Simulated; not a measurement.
Program: an electronic-structure code.

C$_{3}$H$_{8}$O$_{2}$Zn, SMILES `CC(C)[O][Zn][OH]`. Charge 0, multiplicity 1. The geometry is a stationary point of PBE0-D4/def2-TZVP. It is one conformer, not always the lowest.

```xyz
14

C     0.958    0.012   -1.209
C     0.308    0.925   -0.186
C     0.857    0.683    1.209
O    -1.092    0.813   -0.213
Zn   -1.933   -0.706    0.135
O    -2.901   -2.117    0.576
H     0.787   -1.039   -0.942
H     0.535    0.189   -2.200
H     2.039    0.167   -1.261
H     0.530    1.965   -0.465
H     0.680   -0.358    1.511
H     1.934    0.862    1.255
H     0.364    1.337    1.930
H    -3.068   -2.734   -0.139
```

**Question.** What is the dipole moment at PBE/def2-TZVPP? (An estimate is asked.)

**Answer.** The calculation gave: 1.70 D, with components (1.22, -0.46, -1.10) D in this frame, pointing from negative to positive charge.

**Question.** And with r2SCAN, B3LYP, ωB97M-V? (Estimate.)

**Answer.** The calculation gave: r2SCAN 1.75 D, B3LYP 1.80 D, ωB97M-V 1.81 D.

**Question.** Give the Mulliken charges with PBE, B3LYP, ωB97M-V in def2-TZVPP. (Best estimate.)

**Answer.** The calculation gave: 
```
atom    PBE  B3LYP  ωB97M-V
  C1  -0.26  -0.27    -0.31
  C2   0.27   0.31     0.18
  C3  -0.26  -0.27    -0.31
  O4  -0.41  -0.50    -0.49
 Zn5   0.41   0.54     0.58
  O6  -0.43  -0.49    -0.49
  H7   0.06   0.05     0.08
  H8   0.09   0.10     0.12
  H9   0.07   0.08     0.10
 H10   0.04   0.05     0.07
 H11   0.06   0.06     0.08
 H12   0.07   0.07     0.10
 H13   0.09   0.10     0.12
 H14   0.19   0.19     0.18
```

B3LYP here is the variant with VWN-RPA as its local correlation; programs differ in this.

Wall times of runs on this molecule (14 atoms): PBE0-D4/def2-TZVPP single point, 6.5 s; B97M-V/def2-TZVPP single point, 18 s; wB97M-V/def2-TZVPP single point, 22 s; PBE0-D4/def2-TZVP relaxation, 2.9 min; PBE0-D4/def2-TZVP vibrational analysis, 6.2 min. They ran on 4 threads of Arm Neoverse V2. The hosts were shared, so the times are rough. The program was a development build.
